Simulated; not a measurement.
Polarisability of neutral polonium, [Hg] 6p4, at imaginary frequency. Calculated with a radial shooting solver on a logarithmic mesh with Libxc functionals: non-relativistic Kohn-Sham, LDA (Slater exchange, Perdew-Wang correlation), spin-polarised, spherical densities, point nucleus; open shells are filled with parallel spins first (spin-orbit coupling, left out, can overturn this in heavy ions); relativity is left out, which matters for an element this heavy. Response by self-consistent Sternheimer equations with the Hartree and adiabatic LDA kernel.

w (hartree),alpha1(iw) (bohr^3)
0.00266,48.56
0.0143,48.45
0.0360,47.86
0.0697,46.08
0.118,42.24
0.186,35.95
0.280,27.94
0.413,19.78
0.605,12.92
0.892,7.934
1.35,4.659
2.12,2.577
3.59,1.243
6.94,0.4565
17.5,0.1072

Static values: alpha1 = 48.56 bohr^3 (7.196 angstrom^3; uncoupled 79.77). The dipole shielding factor is 1.000, as the force sum rule N/Z = 1.000 demands. Recommended static value: 44 bohr^3 (Schwerdtfeger and Nagle, 2023 table).

The calculation behind this took 2 s of wall time on one thread (processor not recorded).
